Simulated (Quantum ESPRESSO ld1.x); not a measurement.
Values are calculated unless marked as measured or tabulated.
Coherent X-ray form factor from a spherical all-electron density. Code: ld1.x of Quantum ESPRESSO 7.5. Model: Dirac Kohn-Sham, LDA (Slater exchange, VWN5 correlation), spin-unpolarised, spherical densities, point nucleus.

| sin(theta)/lambda (1/angstrom) | f0 (electrons) |
|---|---|
| 0.05 | 93.366 |
| 0.1 | 89.522 |
| 0.15 | 84.953 |
| 0.2 | 80.258 |
| 0.25 | 75.641 |
| 0.3 | 71.256 |
| 0.4 | 63.525 |
| 0.5 | 57.167 |
| 0.6 | 51.858 |
| 0.8 | 43.387 |
| 1 | 36.942 |
| 1.25 | 30.709 |
| 1.5 | 25.723 |
| 2 | 18.665 |

The species is in the configuration that NIST lists as its ground one. Which atom or ion scatters so?

Answer. Neutral americium, [Rn] 5f7 7s2. Extrapolating in s^2 from the first two rows gives f0(0) = 94.6, near the electron count 95; among species with that count, the fall with angle is slower the higher Z, and the table is that of Z = 95; from so few rows the species is fixed only to a neighbour or two.

The run behind this took 1.5 s (wall time) on one thread of Intel Xeon at 2.6 GHz. The host was shared, so the time is rough.
